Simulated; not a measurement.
Reactions of C₂H₃ClFNSi, SMILES `C[Si](F)(Cl)C#N`.

Calculated with an electronic-structure code (gas phase, PBE0-D4/def2-TZVP geometries, no zero-point term in ΔE). CBS: MP2 limit from def2 TZ/QZ plus the TZ coupled-cluster correction, frozen cores. This one scheme is used for every species. DFT in def2-TZVPP. For Br, Se outer-core shells are correlated without core-valence functions, which leaves a few kJ/mol of doubt a bond. Scalar relativity is left out up to krypton. Each species was taken in one conformer, which may not be the lowest.

```tsv
reaction	HF/CBS(def2) (kJ/mol)	PBE0-D4 (kJ/mol)	CCSD(T)/CBS(def2) (kJ/mol)
`C[Si](F)(Cl)C#N` + `BN=C` → `B[Si](C)(F)Cl` + `C=NC#N`	211	213	224
`C[Si](F)(Cl)C#N` + BH₃ → `B[Si](C)(F)Cl` + `C#N`	66	48	55
`C[Si](F)(Cl)C#N` + HCl → `N#C[Si](F)(Cl)Cl` + CH₄	-82	-78	-79
`C[Si](F)(Cl)C#N` + `Brc1ccc[nH]1` → `C[Si](F)(Cl)Br` + `N#Cc1ccc[nH]1`	-130	-137	-124
`C[Si](F)(Cl)C#N` + H–F → `N#C[Si](F)(F)Cl` + CH₄	-152	-121	-128
`C[Si](F)(Cl)C#N` + HCl → `C[Si](Cl)(Cl)C#N` + H–F	64	38	43
`C[Si](F)(Cl)C#N` + H₂Se → `C[Si](F)(Cl)[SeH]` + `C#N`	-17	-32	-31
`C[Si](F)(Cl)C#N` + `N=C=O` → `C[Si](F)(Cl)N=C=O` + `C#N`	-83	-67	-71
`C[Si](F)(Cl)C#N` + CH₄ → `C[Si](C)(Cl)C#N` + H–F	158	127	132
`C[Si](F)(Cl)C#N` + `[CH3][Al]([OH])[F]` → `C[Si](C)(Cl)C#N` + `[OH][Al]([F])[F]`	-37	-37	-41
```

Largest T1 diagnostic: 0.018, for `N=C=O`.

Wall times of runs on species here: PBE0-D4/def2-TZVP vibrational analysis (21 runs), 1.2 s to 5.4 min each. They ran on 2 to 4 threads of various AMD EPYC and Arm Neoverse processors (where recorded), plus one NVIDIA H100 GPU for 3 of the runs. Some shared hosts and GPUs; development build.
